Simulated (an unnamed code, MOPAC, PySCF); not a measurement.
Dimer: GeH3I (SMILES [GeH3][I]) (first 5 atoms) with CH4 (SMILES C); geometry from B3LYP-D3(BJ)/def2-TZVP, rigid monomers moved along the line of their centres of mass till Ge1···C6 is 4.40 Å.
(charge 0, multiplicity 1):
```xyz
10

Ge    -0.9660     1.1365     0.7584
I      0.2171    -0.9970     0.0510
H      0.0675     2.0284     1.4540
H     -1.5092     1.7979    -0.5139
H     -2.0998     0.7416     1.7102
C      0.1389    -0.0058     4.8582
H      0.5189    -0.5949     4.0249
H      0.5179    -0.4139     5.7941
H      0.4682     1.0275     4.7553
H     -0.9498    -0.0425     4.8623
```

Monomers are frozen at their geometry in the pair; levels with a basis set take the counterpoise correction. Rows marked so take none.

Cores are frozen in the correlated methods. Filled d and f shells under p-block atoms count as core. CBS(a, b) extrapolates the correlation energy as X⁻³ and adds the Hartree–Fock energy of set b. Rows in 3-21G, STO-3G carry no dispersion term and start afresh at each structure; the Pople sets are all-electron and without relativity. The state reached by AM1, PM3, PM6, PM7 isn't checked; PM7 holds dispersion and hydrogen-bond terms.

The values were computed with the unnamed code (Gaussian orbitals); MOPAC for AM1, PM3, PM6, PM7 (differences of heats of formation); PySCF for 3-21G rows, STO-3G rows, the dispersion terms. Values without a source in brackets are computed. In def2 rows elements past Kr take small-core potentials, without spin–orbit coupling.

Other levels give for the interaction energy: PBE/def2-TZVPPD -0.38; B3LYP/def2-TZVPPD 0.17; B3LYP-D3(BJ)/def2-TZVPPD -0.94; wB97M-V/def2-TZVPPD -0.81; MP2/CBS(def2-SVPD, def2-TZVPPD) + ΔCCSD(T)/def2-SVPD -0.80 kcal/mol.

### Question
What do these common cheap choices give for the same quantity: AM1, PM3, PM6, PM7, HF/STO-3G (no counterpoise), HF/3-21G (no counterpoise), B3LYP/3-21G (no counterpoise)?

### Answer
AM1 0.04; PM3 0.55; PM6 -0.32; PM7 -0.80; HF/STO-3G (no counterpoise) -0.05; HF/3-21G (no counterpoise) -0.37; B3LYP/3-21G (no counterpoise) -0.40 kcal/mol. They span -0.80 to 0.55 kcal/mol.

The unnamed code is a quantum-chemistry and plane-wave program.
